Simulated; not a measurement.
CH9NSSi, singlet: a saddle search.

Input (in.yaml):

```yaml
crystal:
  periodic: [false, false, false]
  atoms:
    - {symbol: Si, position_ang: [-0.867100, 0.114700, 1.122000]}
    - {symbol: N, position_ang: [-0.185600, 0.333400, -0.587600]}
    - {symbol: C, position_ang: [0.131100, -0.867900, -1.341900]}
    - {symbol: H, position_ang: [-1.389700, 1.386800, 1.574300]}
    - {symbol: H, position_ang: [-0.028300, -0.826800, 1.838600]}
    - {symbol: H, position_ang: [-2.066700, -0.677300, 0.743000]}
    - {symbol: H, position_ang: [0.743000, 0.942000, -0.218500]}
    - {symbol: S, position_ang: [1.466700, 1.605200, 1.230200]}
    - {symbol: H, position_ang: [-0.772200, 0.946600, -1.144100]}
    - {symbol: H, position_ang: [-0.766500, -1.457800, -1.533300]}
    - {symbol: H, position_ang: [0.822600, -1.472500, -0.758900]}
    - {symbol: H, position_ang: [0.601300, -0.618800, -2.294000]}
    - {symbol: H, position_ang: [2.311300, 0.592400, 1.370000]}
basis:
  gaussian: {orbitals: def2-SVP}
hamiltonian: {xc: pbe0, dispersion: d4}
saddle:
  max_steps: 30
  mode_guess:
    - [0.0000, 0.0000, 0.0000]
    - [0.0000, 0.0000, -0.0000]
    - [0.0000, -0.0000, -0.0000]
    - [-0.0000, 0.0000, 0.0000]
    - [0.0000, -0.0000, 0.0000]
    - [0.0000, 0.0000, -0.0000]
    - [-0.0000, -0.0000, -0.0000]
    - [-0.0000, -0.0000, 0.0000]
    - [-0.0000, -0.0000, -0.0000]
    - [-0.0000, 0.0000, 0.0000]
    - [-0.0000, -0.0000, -0.0000]
    - [0.0000, -0.0000, -0.0000]
    - [-0.0000, -0.0000, 0.0000]
```

Command:

```bash
dft run in.yaml --threads 8 --pin off --events-out ev --progress --plain --max-ram 19148MiB
```

The run's output:

```
Error: invalid value for `saddle.mode_guess`: has no component on a free degree of freedom — its frozen components are dropped, and so is its uniform translation along each direction along which no atom is frozen; give the guess a component on an atom that moves relative to the others, or omit it for a random start direction
```

The run took about 0.05 s on 8 CPU threads of an Intel Xeon 6975P-C (shared host).


The program refused the input. The guess of the mode is all zeros.